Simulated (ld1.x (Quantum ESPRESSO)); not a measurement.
## Transferability test, TM potential for Po (Z = 84)

polonium (Po), norm-conserving Troullier–Martins (Kleinman–Bylander form), made with ld1.x (Quantum ESPRESSO) 7.5 (LDA (PZ), fully relativistic). Core [Kr] 4d10 4f14 5s2, reference 5p6 5d10 6s1 6p5. Waves: 6s (bound): rc 1.70 bohr; 5d (bound): rc 1.40 bohr; 5p (bound): rc 1.35 bohr. Local part: the p channel. Core correction: none.

Open shells are filled in proportion to 2j + 1 (rel_dist='average').

Occupied shells without a wave of their own: 6p. They enter only through the test configuration that unscreens the potential.

Energies are relative to the spin-unpolarised reference configuration 5p6 5d10 6s1 6p5; without spin polarisation the order of configurations can differ from experiment. The p channel is local and has no spin–orbit splitting in the pseudo-atom.

```csv
valence configuration,charge,ΔE all-electron (eV),error AE − PS (meV)
5p6 5d10 6s2 6p4,0,-11.262,-551
5p6 5d10 6s2 6p3,+1,-1.646,-1407
5p6 5d10 6s2 6p2,+2,15.846,-2683
5p6 5d10 6s2 6p3.5,+0.5,-7.382,-926
5p6 5d9 6s2 6p5,0,17.621,-50
5p5 5d10 6s2 6p4,+1,104.437,-273
```

Problem. What are ΔE and the potential's error for 5p6 5d10 6s1 6p4?

Solution. ΔE = 10.297 eV all-electron; the error (AE − PS) is -783 meV.

These tests converged, but a pseudo level misses the all-electron one widely, so the file describes the atom poorly there or has found another state: 5p6 5d10 6s2 6p4: 5p by 18.7 eV; 5p6 5d10 6s2 6p3: 5p by 18.2 eV; 5p6 5d10 6s2 6p2: 5p by 17.7 eV; 5p6 5d10 6s2 6p3.5: 5p by 18.4 eV; 5p6 5d9 6s2 6p5: 5p by 19.3 eV; 5p5 5d10 6s2 6p4: 5p by 18.8 eV; 5p6 5d10 6s1 6p4: 5p by 18.7 eV.

Note: ghost states, extra bound levels that the all-electron valence spectrum of the same l lacks: d3/2 at -980.0 eV, s at -68.3 eV. A true bound ghost makes a file unfit for plane-wave use. The potential misses its own reference levels by up to 19.2 eV, so it is not fit for use.

Time and hardware: the run behind this took 2.3 s of wall time on one thread (processor not recorded).
